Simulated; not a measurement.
## Which is lower?

The two ends of one reaction step of CH9NOSi, singlet (PBE0-D4/def2-TZVP).

A:

```
13
angstrom
Si -1.3539 0.6316 0.1377
N -0.3549 -0.6705 -0.3260
C 0.6794 -0.6311 -1.3354
H -2.3838 0.0136 1.0156
H -1.9457 1.3166 -1.0361
O -0.5660 1.8666 0.8933
H 1.5277 -0.4147 1.6242
H 2.0814 -0.3611 2.1248
H -0.5121 -1.5768 0.0816
H 1.6755 -0.8291 -0.9229
H 0.4955 -1.3497 -2.1409
H 0.7119 0.3624 -1.7885
H -0.0550 1.6421 1.6727
```

B:

```csv
atom,x (Å),y (Å),z (Å)
Si1,-1.4113,0.7279,0.1302
N2,-0.1857,-0.7771,-0.0518
C3,0.8223,-0.5072,-1.0970
H4,-2.2962,0.1033,1.1660
H5,-2.0955,0.5606,-1.1932
O6,-0.4944,1.9223,0.4381
H7,0.2773,-0.8339,0.8534
H8,1.6877,0.6547,2.1933
H9,-0.6573,-1.6635,-0.2118
H10,1.6031,-1.2681,-1.1001
H11,0.3231,-0.4850,-2.0649
H12,1.2423,0.4774,-0.8963
H13,1.1845,1.0883,1.8341
```

Computed with an electronic-structure code (basis: def2-TZVPP); correlated methods freeze the cores. B3LYP uses VWN-RPA correlation.

Which structure is lower at CCSD(T), and by how much? (To be estimated.)

The calculation gives: A, by 104.1 kJ/mol (electronic energy, against the other). By their contacts, A is a complex of CH₇NOSi ([CH3][NH][SiH2][OH]) + H₂ and B is a complex of CH₇NOSi ([CH3][NH2][SiH2][O]) + H₂.

All methods give the same order:

```tsv
method	E(B) − E(A) (kJ/mol)
SPW92	95.3
PBE-D4	92.8
BLYP-D4	91.5
r2SCAN-D4	100.0
B97M-V	100.2
PBE0-D4	105.9
B3LYP-D4	103.1
r2SCAN0-D4	109.9
BHLYP-D4	116.1
CAM-B3LYP-D4	108.6
wB97X-V	107.4
wB97M-V	106.8
B2PLYP	102.9
PBE-QIDH	109.2
RPA on PBE	100.0
HF	132.3
MP2	101.4
CCSD	109.9
CCSD(T)	104.1
```

The T1 diagnostic stays at or below 0.014.

Labels in which every atom is bracketed show which atoms are joined, not bond orders.

For scale, one of the runs: CCSD(T)/def2-TZVPP, 261 basis functions, launched by `dft run in.yaml --threads 4 --pin off --events-out ev --progress --plain --max-ram 9574MiB`. The run took 2.8 min on 4 CPU threads of an Arm Neoverse V1 (shared host), with 6.3 GiB of host memory at its peak.
